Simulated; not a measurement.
Relaxations of different proposals for one formula. ScCl3. Multiplicity 1 throughout.

The numbers are results of PBE-D3(BJ)/def2-TZVP, restricted as run, not measurements.

|  | start | first stationary point | final structure | point group | ΔE (kcal/mol) |
|---|---|---|---|---|---|
| A | T-shaped | minimum | same bonds, trigonal planar | D3h | 0.0 |
| B | pyramidal, angles summing to 284° | minimum | same bonds, trigonal planar | D3h | 0.0 |
| C | trigonal planar | minimum | same bonds, trigonal planar | D3h | 0.0 |

ΔE is the electronic energy of the final structure above the lowest one found. Bonds are judged by distance (1.2 times the sum of covalent radii, 1.32 for bridging hydrogen, 1.5 where pieces are held stiffly; atoms across a flat four-ring of two O, N, S or halogen bridges, and doubly bridged s-block atoms, are not joined). A few starts can't show that the lowest structure is among them.
